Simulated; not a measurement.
The gradient vanishes at this geometry of [SnO(OH)]+ (point group Cs).

```xyz
4

Sn     0.6309     0.0000    -0.0254
O      2.4141     0.0000    -0.2465
O     -1.1976     0.0000     0.5067
H     -1.8472     0.0000    -0.2348
```
Charge +1, spin multiplicity 1.

### Question
Is this stationary point a minimum or a saddle point for PBE-D3(BJ)/def2-TZVP with def2 ECPs, restricted? Give the evidence from the Hessian.

### Answer
Minimum. Modes (cm⁻¹): 135, 162, 639, 857, 910, 3573. The finite-difference Hessian keeps the D3 coordination weights fixed.
